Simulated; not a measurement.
Values are calculated unless marked as measured or tabulated.
Xe, 54 electrons, occupied as [Xe]. Level of theory: non-relativistic Kohn-Sham, r2SCAN, spin-polarised, spherical densities, point nucleus; meta-GGA in the generalised Kohn-Sham scheme; relativity is left out, which matters for an element this heavy (a radial shooting solver on a logarithmic mesh with Libxc functionals).

Radial electron density D(r) = 4 pi r^2 rho(r):

| r (bohr) | D(r) (e/bohr) |
|---|---|
| 0.003372 | 11.04 |
| 0.004497 | 17.40 |
| 0.005998 | 26.34 |
| 0.007936 | 37.45 |
| 0.01058 | 50.24 |
| 0.01412 | 61.63 |
| 0.01883 | 67.77 |
| 0.02491 | 66.54 |
| 0.03323 | 61.27 |
| 0.04432 | 61.67 |
| 0.05911 | 74.22 |
| 0.07884 | 88.38 |
| 0.1043 | 84.98 |
| 0.1391 | 68.82 |
| 0.1856 | 68.38 |
| 0.2475 | 75.92 |
| 0.3275 | 56.11 |
| 0.4368 | 28.25 |
| 0.5825 | 27.61 |
| 0.7769 | 28.11 |
| 1.036 | 15.20 |
| 1.371 | 7.039 |
| 1.829 | 5.257 |
| 2.439 | 3.430 |
| 3.253 | 1.319 |
| 4.304 | 0.2912 |
| 5.741 | 0.03078 |
| 7.657 | 0.001414 |

D(r) has 4 maxima, at r = 0.0206, 0.0868, 0.240, 0.684 bohr, and minima at 0.0384, 0.161, 0.496 bohr, inside which lie 2.00, 11.33, 28.90 electrons.

Run time: the run behind this took 0.18 s (wall time) on one thread (processor not recorded).
